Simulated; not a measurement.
Values are calculated unless marked as measured or tabulated.
Question: The livermorium ion Lv0.75+, 115.25 electrons, occupied as [Rn] 5f14 6d10 7s2 7p(up 2, down 1.25) (fractional occupations, a model configuration). Code: a radial shooting solver on a logarithmic mesh with Libxc functionals. Model: scalar-relativistic Kohn-Sham, BLYP, spin-polarised, spherical densities, finite nucleus; Fermi nuclear charge, rms radius 6.12 fm (estimated from 0.836 A^(1/3) + 0.57 fm). Some entries of the table are withheld. Estimate them.

orbital,occ.,eigenvalue (eV),<1/r> (bohr^-1),r(max) (bohr)
1s up,1,-212016.9,206.4,0.004747
1s down,1,-212016.9,206.4,0.004747
2s up,1,-43972.62,48.67,0.03186
2s down,1,-43972.62,48.67,0.03186
2p up,3,-32124.51,32.97,0.03032
2p down,3,-32124.50,32.97,0.03032
3s up,1,-11901.25,17.13,0.09303
3s down,1,-11901.25,17.13,0.09303
3p up,3,-8757.270,12.93,0.1030
3p down,3,-8757.265,12.93,0.1030
3d up,5,-6991.898,11.54,0.08572
3d down,5,-6991.894,11.54,0.08572
4s up,1,-3473.415,7.455,0.2066
4s down,1,-3473.409,7.455,0.2066
4p up,3,-2458.058,5.903,0.2347
4p down,3,-2458.052,5.903,0.2347
4d up,5,-1787.741,5.255,0.2379
4d down,5,-1787.734,5.255,0.2379
4f up,7,-1184.557,4.881,0.1997
4f down,7,-1184.551,4.881,0.1997
5s up,1,-944.5297,3.546,0.4099
5s down,1,-944.5181,3.546,0.4099
5p up,3,-603.2313,2.844,0.4750
5p down,3,-603.2207,2.844,0.4750
5d up,5,-355.4969,2.436,0.5211
5d down,5,-355.4838,2.436,0.5211
6s up,1,-196.6867,1.650,0.7996
6s down,1,-196.6571,1.650,0.7996
5f up,7,-131.4047,2.020,0.5659
5f down,7,-131.3868,2.020,0.5659
6p up,3,-100.0348,1.264,0.9734
6p down,3,-100.0074,1.264,0.9734
6d up,5,(1),0.9225,1.215
6d down,5,(2),0.9242,1.214
7s up,1,-27.1141,0.6630,1.736
7s down,1,-26.8525,0.6654,1.732
7p up,2,-10.3168,(3),2.448
7p down,1.25,-9.9530,(4),2.445

Answer: 
(1) 6d up eigenvalue (eV): -32.0340
(2) 6d down eigenvalue (eV): -31.9453
(3) 7p up <1/r> (bohr^-1): 0.4342
(4) 7p down <1/r> (bohr^-1): 0.4327

The run behind this took 0.32 s (wall time) on one thread (processor not recorded).
